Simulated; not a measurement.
Calculated with an electronic-structure code (gas phase, PBE0-D4/def2-TZVP geometries, no zero-point term in ΔE). CCSD(T)/CBS is the MP2 limit (def2-TZVPP, def2-QZVPP) plus CCSD(T) − MP2 in def2-TZVPP, frozen cores. For Ge outer-core shells are correlated without core-valence functions, which leaves a few kJ/mol of doubt a bond. Scalar relativity is left out up to krypton. One conformer a species, not always the lowest.

`[GeH3][SiH]1CS1` + `CCBO` → `O[SiH]1CS1` + `CC[BH][GeH3]`  (redistribution)

```tsv
species	HF/def2-QZVPP energy (Eh)
`[GeH3][SiH]1CS1`	-2803.28784
`CCBO`	-179.49341
`O[SiH]1CS1`	-801.67314
`CC[BH][GeH3]`	-2181.08386
```

(1) Work out ΔE.

Largest T1 diagnostic among the species: 0.013.

Answers

(1) ΔE = (-801.67314) + (-2181.08386) − (-2803.28784) − (-179.49341) = 0.02425 Eh = +63.7 kJ/mol. CCSD(T)/CBS gives +69.1 kJ/mol.

From PBE to PBE0 (25 % exact exchange), in def2-TZVPP and without D4, ΔE moves by −3.5 kJ/mol. In def2-TZVPP, CCSD(T) changes the Hartree–Fock value by +7.8 kJ/mol (the triples alone add +2.4 kJ/mol) and MP2 changes it by +7.3 kJ/mol.

Wall times of runs on species here (8 to 13 atoms): PBE0-D4/def2-TZVPP single point (4 runs), 2.7 to 5.5 s each on 2 to 4 threads; PBE0-D4/def2-TZVP vibrational analysis (2 runs), 98 s to 4 min each on 2 threads. They ran on Arm Neoverse V1 or Arm Neoverse V2 (where recorded). Some hosts were shared with other jobs. The program was a development build.
